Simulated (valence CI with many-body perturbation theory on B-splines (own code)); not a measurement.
# Level structure of Hs XXXVI

Method: relativistic CI+MBPT: five valence electrons over a frozen Dirac-Fock core [Xe] 4f14, radial functions for each j: 7 s, 7 p, 8 d, 6 f, 4 g, 1 h, with the one-electron correlation potential Σ1, the two-electron term Σ2, the three-electron term Σ3, Breit, model QED; selected CI, second order for the rest, scaled by the run's own slope (own B-spline code, finite nucleus).

No measured spectrum was set against this ion. As an estimate, large intervals hold to a few tenths of a per cent, small ones and those within an open d or f shell to about a per cent. Among the levels kept, up to 280 cm⁻¹ of a level comes from second order outside the variational space, and about a tenth of that is noise between levels of different J, which matters for small intervals. Only levels of the ground parity were solved; by the run's estimate the other parity begins above the list, which can be wrong where configurations are misplaced.

Levels 1 to 34 of 34, with energies above the lowest level, (5d3/2^4 5d5/2) J=5/2. "Leading %" is the weight of the configuration and term that name the level; weights of strongly mixed levels are sums over their largest components and can fall short, so below about 35 % the name and the second component can differ from the true leading terms, or belong to a minority configuration. In the jj column 3d3/2^4 stands for four electrons in 3d with j = 3/2. Lifetimes count E1, E2, E3, M1 and M2 decay at the calculated energies, and are blank where another channel may lead or the interval is too uncertain; long ones can be off by a factor of two.

| No. | Configuration | Term | J | E (cm⁻¹) | Leading % | Lifetime | Leading jj | Second component |
| --- | --- | --- | --- | --- | --- | --- | --- | --- |
| 1 | 5d⁵ | ²D | 5/2 | 0 | 27 |  | 5d3/2^4 5d5/2 (98 %) | 23 % 5d⁵ ⁴P |
| 2 | 5d⁵ | ⁶S | 5/2 | 218110 | 32 | 3.14 μs | 5d3/2^3 5d5/2^2 (97 %) | 22 % 5d⁵ ²F |
| 3 | 5d⁵ | ⁴G | 7/2 | 246160 | 30 | 6.75 μs | 5d3/2^3 5d5/2^2 (99 %) | 24 % 5d⁵ ²F |
| 4 | 5d⁵ | ⁴D | 3/2 | 249930 | 38 | 3.26 μs | 5d3/2^3 5d5/2^2 (99 %) | 26 % 5d⁵ ⁴P |
| 5 | 5d⁵ | ²H | 11/2 | 253340 | 46 |  | 5d3/2^3 5d5/2^2 (99 %) | 29 % 5d⁵ ⁴G |
| 6 | 5d⁵ | ²G | 9/2 | 263990 | 35 | 2.13 ms | 5d3/2^3 5d5/2^2 (99 %) | 23 % 5d⁵ ⁴G |
| 7 | 5d⁵ | ²D | 5/2 | 272260 | 38 | 147 μs | 5d3/2^3 5d5/2^2 (98 %) | 22 % 5d⁵ ⁴D |
| 8 | 5d⁵ | ²S | 1/2 | 281580 | 35 | 575 μs | 5d3/2^3 5d5/2^2 (96 %) | 35 % 5d⁵ ⁴P |
| 9 | 5d⁵ | ²F | 7/2 | 282210 | 40 | 184 μs | 5d3/2^3 5d5/2^2 (99 %) | 37 % 5d⁵ ²G |
| 10 | 5d⁵ | ²D | 3/2 | 325200 | 65 | 40.4 μs | 5d3/2^3 5d5/2^2 (96 %) | 18 % 5d⁵ ⁴F |
| 11 | 5d⁵ | ⁶S | 5/2 | 461450 | 38 | 1.61 μs | 5d3/2^2 5d5/2^3 (97 %) | 25 % 5d⁵ ²D |
| 12 | 5d⁵ | ⁴D | 7/2 | 483600 | 52 | 2.79 μs | 5d3/2^2 5d5/2^3 (99 %) | 42 % 5d⁵ ⁴G |
| 13 | 5d⁵ | ⁴G | 11/2 | 488310 | 51 | 4.16 μs | 5d3/2^2 5d5/2^3 (99 %) | 48 % 5d⁵ ²I |
| 14 | 5d⁵ | ⁴G | 9/2 | 491280 | 65 | 4.16 μs | 5d3/2^2 5d5/2^3 (99 %) | 34 % 5d⁵ ²G |
| 15 | 5d⁵ | ⁴D | 1/2 | 499090 | 79 | 2.23 μs | 5d3/2^2 5d5/2^3 (99 %) | 19 % 5d⁵ ²S |
| 16 | 5d⁵ | ²I | 13/2 | 503650 | 100 | 20.7 μs | 5d3/2^2 5d5/2^3 (100 %) |  |
| 17 | 5d⁵ | ⁴P | 3/2 | 505320 | 53 | 1.70 μs | 5d3/2^2 5d5/2^3 (99 %) | 36 % 5d⁵ ⁴F |
| 18 | 5d⁵ | ²F | 5/2 | 506980 | 42 | 2.99 μs | 5d3/2^2 5d5/2^3 (99 %) | 33 % 5d⁵ ⁴D |
| 19 | 5d⁵ | ²H | 9/2 | 522940 | 52 | 2.65 μs | 5d3/2^2 5d5/2^3 (100 %) | 48 % 5d⁵ ⁴F |
| 20 | 5d⁵ | ²G | 7/2 | 527060 | 61 | 8.37 μs | 5d3/2^2 5d5/2^3 (99 %) | 36 % 5d⁵ ²F |
| 21 | 5d⁵ | ⁴F | 5/2 | 529730 | 65 | 2.46 μs | 5d3/2^2 5d5/2^3 (99 %) | 26 % 5d⁵ ²D |
| 22 | 5d⁵ | ²D | 3/2 | 530230 | 82 | 6.26 μs | 5d3/2^2 5d5/2^3 (96 %) | 17 % 5d⁵ ⁴D |
| 23 | 5d⁵ | ⁴P | 1/2 | 544750 | 49 | 3.48 μs | 5d3/2^2 5d5/2^3 (94 %) | 43 % 5d⁵ ²P |
| 24 | 5d⁵ | ²G | 7/2 | 547950 | 49 | 4.97 μs | 5d3/2^2 5d5/2^3 (98 %) | 31 % 5d⁵ ²F |
| 25 | 5d⁵ | ²G | 9/2 | 567960 | 81 | 9.11 μs | 5d3/2^2 5d5/2^3 (99 %) | 10 % 5d⁵ ²H |
| 26 | 5d⁵ | ²P | 3/2 | 598910 | 74 | 8.52 μs | 5d3/2^2 5d5/2^3 (98 %) | 23 % 5d⁵ ²D |
| 27 | 5d⁵ | ²D | 5/2 | 611080 | 82 | 5.35 μs | 5d3/2^2 5d5/2^3 (97 %) | 9 % 5d⁵ ²F |
| 28 | 5d⁵ | ⁴P | 5/2 | 733010 | 33 | 1.09 μs | 5d3/2 5d5/2^4 (98 %) | 25 % 5d⁵ ²F |
| 29 | 5d⁵ | ²F | 7/2 | 756150 | 28 | 1.58 μs | 5d3/2 5d5/2^4 (99 %) | 26 % 5d⁵ ⁴F |
| 30 | 5d⁵ | ⁴D | 3/2 | 761320 | 32 | 1.28 μs | 5d3/2 5d5/2^4 (99 %) | 27 % 5d⁵ ²D |
| 31 | 5d⁵ | ²H | 11/2 | 763630 | 53 | 2.04 μs | 5d3/2 5d5/2^4 (99 %) | 26 % 5d⁵ ²I |
| 32 | 5d⁵ | ²G | 9/2 | 776610 | 49 | 2.21 μs | 5d3/2 5d5/2^4 (98 %) | 20 % 5d⁵ ⁴F |
| 33 | 5d⁵ | ²D | 5/2 | 786760 | 56 | 2.03 μs | 5d3/2 5d5/2^4 (98 %) | 23 % 5d⁵ ²F |
| 34 | 5d⁵ | ²G | 7/2 | 794020 | 48 | 2.19 μs | 5d3/2 5d5/2^4 (99 %) | 37 % 5d⁵ ²F |

The ionisation energy to 5d⁴ ³P0 of the next ion comes out as 1181 eV (NIST: 1180 ± 5 eV (theoretical)). All 34 levels together are meant to be complete up to 794270 cm⁻¹.

The run behind this needed 4.6 min (wall time) on one thread of Arm Neoverse N1. The host was shared with other jobs, which can slow a run.
